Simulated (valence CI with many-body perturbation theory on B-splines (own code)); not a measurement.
## Level structure of Cn LXXXII

Calculated by relativistic CI+MBPT: three valence electrons over a frozen Dirac-Fock core [Ar] 3d10, a basis of 9 s, 9 p, 8 d, 6 f, 3 g, 1 h functions for each j, with the one-electron correlation potential Σ1, the two-electron term Σ2, the three-electron term Σ3, Breit, model QED; selected CI, second order for the rest, scaled by the run's own slope (own B-spline code, finite nucleus).

The last digits are not significant, and no measured levels were compared; by estimate large intervals hold to a few tenths of a per cent, small ones and those within an open d or f shell to about a per cent. The start configuration was taken from a lighter ion of the sequence.

Levels 1 to 34 of 34, with energies above the lowest level, (4s^2 4p1/2) J=1/2. "Leading %" is the weight of the configuration and term that name the level; weights of strongly mixed levels are sums over their largest components and can fall short, so below about 35 % the name and the second component can differ from the true leading terms, or belong to a minority configuration. In the jj column 3d3/2^4 stands for four electrons in 3d with j = 3/2. Lifetimes count E1, E2, E3, M1 and M2 decay at the calculated energies, and are blank where another channel may lead or the interval is too uncertain; long ones can be off by a factor of two.

| No. | Configuration | Term | J | E (eV) | Leading % | Leading jj | Lifetime |
| --- | --- | --- | --- | --- | --- | --- | --- |
| 1 | 4s2 4p | 2P° | 1/2 | 0.0 | 100 | 4s^2 4p1/2 (100 %) |  |
| 2 | 4s 4p2 | 4P | 1/2 | 210.7 | 47 | 4s 4p1/2^2 (100 %) | 8.25 ps |
| 3 | 4s2 4p | 2P° | 3/2 | 964.7 | 100 | 4s^2 4p3/2 (100 %) | 87.1 ps |
| 4 | 4s 4p2 | 4P | 3/2 | 1148.6 | 87 | 4s 4p1/2 4p3/2 (100 %) | 2.26 ps |
| 5 | 4s 4p2 | 2D | 5/2 | 1164.9 | 65 | 4s 4p1/2 4p3/2 (99 %) | 18.7 ps |
| 6 | 4s 4p2 | 2D | 3/2 | 1184.4 | 54 | 4s 4p1/2 4p3/2 (95 %) | 48.1 fs |
| 7 | 4s 4p2 | 2P | 1/2 | 1187.6 | 68 | 4s 4p1/2 4p3/2 (100 %) | 28.1 fs |
| 8 | 4s2 4d | 2D | 3/2 | 1273.4 | 95 | 4s^2 4d3/2 (95 %) | 22.3 fs |
| 9 | 4p3 | 2P° | 3/2 | 1394.3 | 46 | 4p1/2^2 4p3/2 (94 %) | 70.2 fs |
| 10 | 4s 4p 4d | 4F° | 3/2 | 1441.4 | 75 | 4s 4p1/2 4d3/2 (98 %) | 678 fs |
| 11 | 4s2 4d | 2D | 5/2 | 1443.0 | 99 | 4s^2 4d5/2 (99 %) | 424 fs |
| 12 | 4s 4p 4d | 4F° | 5/2 | 1457.5 | 37 | 4s 4p1/2 4d3/2 (100 %) | 7.07 ps |
| 13 | 4s 4p 4d | 4D° | 1/2 | 1480.8 | 52 | 4s 4p1/2 4d3/2 (100 %) | 24.3 fs |
| 14 | 4s 4p 4d | 2P° | 3/2 | 1485.9 | 32 | 4s 4p1/2 4d3/2 (96 %) | 19.5 fs |
| 15 | 4s 4p 4d | 4P° | 5/2 | 1628.6 | 38 | 4s 4p1/2 4d5/2 (100 %) | 439 fs |
| 16 | 4s 4p 4d | 2F° | 7/2 | 1642.0 | 41 | 4s 4p1/2 4d5/2 (99 %) | 496 fs |
| 17 | 4s 4p 4d | 2F° | 5/2 | 1652.1 | 50 | 4s 4p1/2 4d5/2 (99 %) | 451 fs |
| 18 | 4s 4p 4d | 2P° | 3/2 | 1654.6 | 40 | 4s 4p1/2 4d5/2 (98 %) | 292 fs |
| 19 | 4p2 4d | 2D | 3/2 | 1681.8 | 43 | 4p1/2^2 4d3/2 (99 %) | 2.34 ps |
| 20 | 4s2 4f | 2F° | 5/2 | 1749.6 | 99 | 4s^2 4f5/2 (99 %) | 671 fs |
| 21 | 4s2 4f | 2F° | 7/2 | 1806.1 | 99 | 4s^2 4f7/2 (99 %) | 1.28 ps |
| 22 | 4p2 4d | 2D | 5/2 | 1866.9 | 36 | 4p1/2^2 4d5/2 (97 %) | 448 fs |
| 23 | 4s 4p 4f | 4G | 5/2 | 1932.5 | 67 | 4s 4p1/2 4f5/2 (99 %) | 593 fs |
| 24 | 4s 4p 4f | 2G | 7/2 | 1946.6 | 36 | 4s 4p1/2 4f5/2 (99 %) | 643 fs |
| 25 | 4s 4p 4f | 2D | 5/2 | 1955.0 | 31 | 4s 4p1/2 4f5/2 (99 %) | 629 fs |
| 26 | 4s 4p 4f | 4F | 3/2 | 1955.6 | 46 | 4s 4p1/2 4f5/2 (100 %) | 522 fs |
| 27 | 4s 4p 4f | 4D | 7/2 | 1992.5 | 39 | 4s 4p1/2 4f7/2 (100 %) | 1.40 ps |
| 28 | 4s 4p 4f | 2G | 9/2 | 2006.7 | 42 | 4s 4p1/2 4f7/2 (100 %) | 1.50 ps |
| 29 | 4s 4p 4f | 2G | 7/2 | 2011.1 | 43 | 4s 4p1/2 4f7/2 (99 %) | 1.29 ps |
| 30 | 4s 4p 4f | 2D | 5/2 | 2013.9 | 42 | 4s 4p1/2 4f7/2 (97 %) | 1.02 ps |
| 31 | 4s 4p2 | 4P | 5/2 | 2121.9 | 65 | 4s 4p3/2^2 (100 %) | 114 fs |
| 32 | 4s 4p2 | 2S | 1/2 | 2151.4 | 67 | 4s 4p3/2^2 (100 %) | 39.1 fs |
| 33 | 4s 4p2 | 2P | 3/2 | 2156.5 | 57 | 4s 4p3/2^2 (100 %) | 19.0 fs |
| 34 | 4p2 4f | 2F° | 5/2 | 2170.0 | 42 | 4p1/2^2 4f5/2 (99 %) | 506 fs |

The ionisation energy to 4s2 1S_0 of the next ion comes out as 7767.4 eV. All 34 levels together are meant to be complete up to 2206.8 eV.

Timing: the calculation behind this took 36 s on one thread of Arm Neoverse V1. The host was shared, so the time is rough.
